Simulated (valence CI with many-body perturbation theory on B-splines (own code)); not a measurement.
**Level structure of Es67+**

Level of theory: relativistic CI+MBPT: four valence electrons over a frozen Dirac-Fock core [Ar] 3d10, radial functions for each j: 11 s, 11 p, 9 d, 7 f, 5 g, 2 h, 1 i, with the one-electron correlation potential Σ1 (screened to all orders), the two-electron term Σ2, the three-electron term Σ3, Breit, model QED; selected single and double excitations, second order for the rest (own B-spline code, finite nucleus).

No measured spectrum was set against this ion. As an estimate, large intervals hold to a few tenths of a per cent, small ones and those within an open d or f shell to about a per cent.

Levels 46 to 71 of 71, with energies above the lowest level, (4s^2 4p1/2^2) J=0. "Leading %" is the weight of the configuration and term that name the level; weights of strongly mixed levels are sums over their largest components and can fall short. In the jj column 3d3/2^4 stands for four electrons in 3d with j = 3/2. Lifetimes count E1, E2, E3, M1 and M2 decay at the calculated energies, and are blank where another channel may lead or the interval is too uncertain; long ones can be off by a factor of two.

| No. | Configuration | Term | J | E (eV) | Leading % | Second component | Lifetime | g | Leading jj |
| --- | --- | --- | --- | --- | --- | --- | --- | --- | --- |
| 46 | 4s4p²4d | ³D | 3 | 1356.8 | 27 | 20 % 4s4p²4d ¹F | 96.8 fs | 1.160 | 4s 4p1/2 4p3/2 4d3/2 (98 %) |
| 47 | 4s4p²4d | ³P | 1 | 1357.9 | 21 | 16 % 4s4p²4d ³D | 95.0 fs | 1.283 | 4s 4p1/2 4p3/2 4d3/2 (98 %) |
| 48 | 4s4p²4d | ³D | 2 | 1359.7 | 30 | 18 % 4s4p²4d ⁵P | 76.5 fs | 1.354 | 4s 4p1/2 4p3/2 4d3/2 (95 %) |
| 49 | 4s4p²4d | ³D | 1 | 1361.3 | 39 | 20 % 4s4p²4d ⁵P | 98.6 fs | 1.170 | 4s 4p1/2 4p3/2 4d3/2 (99 %) |
| 50 | 4s4p²4d | ³G | 3 | 1361.6 | 32 | 18 % 4s4p²4d ³F | 101 fs | 1.043 | 4s 4p1/2 4p3/2 4d3/2 (98 %) |
| 51 | 4s4p²4d | ³D | 1 | 1380.9 | 40 | 24 % 4s4p²4d ¹P | 50.3 fs | 0.992 | 4s 4p1/2 4p3/2 4d3/2 (97 %) |
| 52 | 4s4p²4d | ³F | 2 | 1383.8 | 32 | 18 % 4s4p²4d ¹D | 50.4 fs | 0.993 | 4s 4p1/2 4p3/2 4d3/2 (90 %) |
| 53 | 4s4p²4d | ³P | 0 | 1385.2 | 70 | 15 % 4s4p²4d ¹S | 56.5 fs |  | 4s 4p1/2 4p3/2 4d3/2 (84 %) |
| 54 | 4s4p²4d | ⁵D | 4 | 1412.9 | 46 | 34 % 4s4p²4d ⁵F | 22.7 ps | 1.382 | 4s 4p1/2 4p3/2 4d5/2 (99 %) |
| 55 | 4s4p²4d | ³G | 5 | 1428.7 | 63 | 36 % 4s4p²4d ⁵F | 26.5 ps | 1.262 | 4s 4p1/2 4p3/2 4d5/2 (99 %) |
| 56 | 4s4p²4d | ³P | 2 | 1429.6 | 36 | 17 % 4s4p²4d ⁵P | 519 fs | 1.371 | 4s 4p1/2 4p3/2 4d5/2 (98 %) |
| 57 | 4s4p²4d | ³F | 3 | 1437.7 | 41 | 24 % 4s4p²4d ⁵P | 589 fs | 1.279 | 4s 4p1/2 4p3/2 4d5/2 (97 %) |
| 58 | 4s4p²4d | ³D | 3 | 1444.2 | 62 | 9 % 4s4p²4d ⁵D | 407 fs | 1.298 | 4s 4p1/2 4p3/2 4d5/2 (98 %) |
| 59 | 4s4p²4d | ³P | 1 | 1445.7 | 35 | 28 % 4s4p²4d ³D | 649 fs | 1.159 | 4s 4p1/2 4p3/2 4d5/2 (96 %) |
| 60 | 4s²4d² | ³F | 2 | 1447.3 | 29 | 17 % 4s²4d² ¹D | 85.3 fs | 0.956 | 4s 4p1/2 4p3/2 4d5/2 (50 %) |
| 61 | 4s4p²4d | ¹G | 4 | 1448.0 | 39 | 35 % 4s4p²4d ³F | 593 fs | 1.158 | 4s 4p1/2 4p3/2 4d5/2 (96 %) |
| 62 | 4s²4d² | ³F | 2 | 1451.6 | 35 | 24 % 4s4p²4d ¹D | 65.7 fs | 0.936 | 4s 4p1/2 4p3/2 4d5/2 (46 %) |
| 63 | 4s4p²4d | ³D | 3 | 1454.7 | 41 | 26 % 4s4p²4d ³F | 125 fs | 1.235 | 4s 4p1/2 4p3/2 4d5/2 (98 %) |
| 64 | 4s4p²4d | ³F | 4 | 1457.4 | 56 | 27 % 4s4p²4d ³G | 188 fs | 1.171 | 4s 4p1/2 4p3/2 4d5/2 (94 %) |
| 65 | 4s4p²4d | ³D | 1 | 1459.1 | 39 | 25 % 4s4p²4d ¹P | 260 fs | 0.924 | 4s 4p1/2 4p3/2 4d5/2 (96 %) |
| 66 | 4s²4d² | ³P | 0 | 1463.2 | 55 | 32 % 4s²4d² ¹S | 43.2 fs |  | 4s^2 4d3/2^2 (87 %) |
| 67 | 4s4p²4d | ³S | 1 | 1468.2 | 29 | 15 % 4s4p²4d ³D | 242 fs | 1.332 | 4s 4p1/2 4p3/2 4d5/2 (97 %) |
| 68 | 4s4p²4d | ³P | 0 | 1469.0 | 46 | 43 % 4s4p²4d ¹S | 238 fs |  | 4s 4p1/2 4p3/2 4d5/2 (90 %) |
| 69 | 4s4p²4d | ³D | 2 | 1470.2 | 40 | 25 % 4s4p²4d ¹D | 149 fs | 1.161 | 4s 4p1/2 4p3/2 4d5/2 (95 %) |
| 70 | 4s4p²4d | ¹F | 3 | 1471.9 | 45 | 26 % 4s4p²4d ³F | 140 fs | 1.063 | 4s 4p1/2 4p3/2 4d5/2 (95 %) |
| 71 | 4s4p²4d | ³P | 2 | 1474.6 | 43 | 17 % 4s4p²4d ³F | 113 fs | 1.180 | 4s 4p1/2 4p3/2 4d5/2 (95 %) |

The calculation behind this needed 3.4 min (wall time) on one thread of Arm Neoverse V1. The host was shared with other jobs, which can slow a run.
